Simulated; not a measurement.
`O[SiH2]/C=[CH]\[GeH2][OH]` and `O[SiH2]/C=C\[SiH2]O` differ in one atom or group.

PBE0-D4/def2-TZVP geometries, multiplicity 1. Each molecule was computed in one conformer, which needn't be the lowest.

Scalar relativity is left out up to krypton.

```json
{"property": "LUMO energy (PBE0/def2-TZVPP) / eV", "`O[SiH2]/C=[CH]\\[GeH2][OH]`": "-0.86"}
{"property": "HOMO–LUMO gap (ωB97M-V/def2-TZVPP) / eV", "`O[SiH2]/C=[CH]\\[GeH2][OH]`": "11.21"}
{"property": "HOMO–LUMO gap (PBE0/def2-TZVPP) / eV", "`O[SiH2]/C=[CH]\\[GeH2][OH]`": "6.93"}
{"property": "size of the dipole moment (B3LYP/def2-TZVPP) / D", "`O[SiH2]/C=[CH]\\[GeH2][OH]`": "2.11"}
{"property": "HOMO energy (ωB97M-V/def2-TZVPP) / eV", "`O[SiH2]/C=[CH]\\[GeH2][OH]`": "-10.02"}
{"property": "LUMO energy (B3LYP/def2-TZVPP) / eV", "`O[SiH2]/C=[CH]\\[GeH2][OH]`": "-1.05"}
```

(1) What does the change do to each property? (An estimate is asked.)

Results:

(1) The calculation gave: 
| property | `O[SiH2]/C=C\[SiH2]O` | shift |
| --- | --- | --- |
| LUMO energy (PBE0/def2-TZVPP) / eV | -1.29 | -0.43 |
| HOMO–LUMO gap (ωB97M-V/def2-TZVPP) / eV | 10.85 | -0.36 |
| HOMO–LUMO gap (PBE0/def2-TZVPP) / eV | 6.67 | -0.26 |
| size of the dipole moment (B3LYP/def2-TZVPP) / D | 2.90 | 0.79 |
| HOMO energy (ωB97M-V/def2-TZVPP) / eV | -10.16 | -0.14 |
| LUMO energy (B3LYP/def2-TZVPP) / eV | -1.48 | -0.43 |

With PBE0 the HOMO falls by 0.17 eV and the LUMO falls by 0.43 eV, so the gap narrows by about 0.26 eV. PBE moves the HOMO by -0.30 eV and ωB97M-V by -0.14 eV. Dipoles are sizes alone; their direction can turn.

B3LYP here is the variant with VWN-RPA as its local correlation; programs differ in this.

Positive LUMOs are unbound, so they and the gaps depend on the basis.

Wall-clock times of runs on species here (14 atoms): wB97M-V/def2-TZVPP single point (2 runs), 3.1 to 24 s each; PBE0-D4/def2-TZVPP single point (2 runs), 2.3 to 51 s each; PBE0-D4/def2-TZVP relaxation (2 runs), 34 to 77 s each. They ran on one NVIDIA H100 GPU, with 2 threads of AMD EPYC 7R13. The hosts and some GPUs were shared, so the times are rough. The program was a development build.
